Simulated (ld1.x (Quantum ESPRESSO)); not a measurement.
# PBEsol ultrasoft dataset for terbium (Tb), scalar-relativistic all-electron reference.

ld1.x (Quantum ESPRESSO) 7.5 input, shortened:

```
&input
   title='Tb', zed=65., rel=1, dft='PBESOL', iswitch=3,
   config='[Xe] 4f9 5d0 6s1.75 6p0'
 /
 &inputp
   pseudotype=3, tm=.true., lloc=-1, rcloc=2.25,
   nlcc=.true., new_core_ps=.true., rcore=0.55,
   which_augfun='PSQ', rmatch_augfun=1.00
 /
8
5S  1  0   2.00   0.00  1.70  1.90  0.0
6S  2  0   1.75   0.00  1.70  1.90  0.0
5P  2  1   6.00   0.00  2.45  3.15  0.0
6P  3  1   0.00   0.00  2.45  3.15  0.0
5D  3  2   0.00   0.00  2.30  2.45  0.0
5D  3  2   0.00   4.20  2.30  2.45  0.0
4F  4  3   9.00   0.00  0.95  1.00  0.0
4F  4  3   0.00   0.40  0.95  1.00  0.0
 &test
   configts(1)='4f9 5s2 5p6 5d0 6s1.75 6p0'
 /
```

(1) Does the generator finish with these settings?

Results:

(1) No. ld1.x (Quantum ESPRESSO) 7.5 stopped with "find_q: problem finding q": no Bessel wave vectors were found that match the logarithmic derivative at the chosen radius.

Run time: the calculation behind this lasted 0.17 s of wall time on one thread (processor not recorded).
